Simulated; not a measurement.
Harmonic frequencies (cm⁻¹) at PBE0-D4/def2-TZVP from the program: 247, 284, 367, 618, 750, 823, 873, 888, 925, 968, 969, 2245, 2248, 3920, 3922.

Each molecule was computed in one conformer, which needn't be the lowest.

Question: Which molecule is it?
A. `F[SiH](F)Cl`
B. `O[SiH2]O`
C. `F[Si](F)(S)Cl`
D. `O[Si](O)(F)F`

Answer: B.

Wall times of runs on species here: PBE0-D4/def2-TZVP vibrational analysis (4 runs), 27 s to 2.1 min each. They ran on 2 to 4 threads of Arm Neoverse V1 (where recorded). Some shared hosts; development build.
